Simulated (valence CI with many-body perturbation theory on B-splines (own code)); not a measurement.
**Md94+ in brief**

Calculated by valence CI with perturbative core correlation (CI+MBPT): five valence electrons over a frozen Dirac-Fock core [He], a basis of 11 s, 11 p, 10 d, 8 f, 5 g, 2 h functions for each j, with the one-electron correlation potential Σ1 (screened to all orders), the two-electron term Σ2, the three-electron term Σ3, Breit, model QED; selected single and double excitations, second order for the rest, scaled by the run's own slope (own B-spline code, finite nucleus).

The last digits are not significant, and no measured levels were compared; by estimate large intervals hold to a few tenths of a per cent, small ones and those within an open d or f shell to about a per cent. Among the levels kept, up to 7700 cm⁻¹ of a level comes from second order outside the variational space, and about a tenth of that is noise between levels of different J, which matters for small intervals.

Levels are named by their leading jj configuration (3d3/2^4 stands for four electrons in 3d with j = 3/2), which in mixed levels can hold well under half, so a name can repeat and another be missing.

Rates and lifetimes use the calculated energies. Strong lines usually hold to 10 to 20 %, long lifetimes can be off by a factor of two.

**Question.** What is the ground level?

**Answer.** (2s^2 2p1/2^2 2p3/2) J=3/2, composition 50 % 2s2 2p3 2P° + 28 % 2s2 2p3 2D° + 23 % 2s2 2p3 4S°, g = 1.269.

**Question.** Where does the other parity begin?

**Answer.** At (2s 2p1/2^2 2p3/2^2) J=5/2, 6921 eV.

**Question.** Name the longest-lived excited levels whose lifetime is computed, and their main decay.

**Answer.** (2s^2 2p1/2 2p3/2^2) J=5/2 at 6358 eV lives 2.50 ps, mostly by M1 to (2s^2 2p1/2^2 2p3/2) J=3/2.

**Question.** What is the ionisation energy?

**Answer.** 32500 eV; NIST lists 32500 ± 400 eV (theoretical).

**Question.** How well does LS coupling describe the low levels?

**Answer.** Among the lowest 20 levels the leading LS term, summed over configurations, holds 64 % on average. For single configurations the figures are 64 % in LS and 100 % in jj coupling. Terms mix most in the J = 3/2 level at 18064 eV, where the leading one holds 36 %.

A run of the calculation behind this took 2 min on one thread of Arm Neoverse V1. The host was shared, so the time is rough.
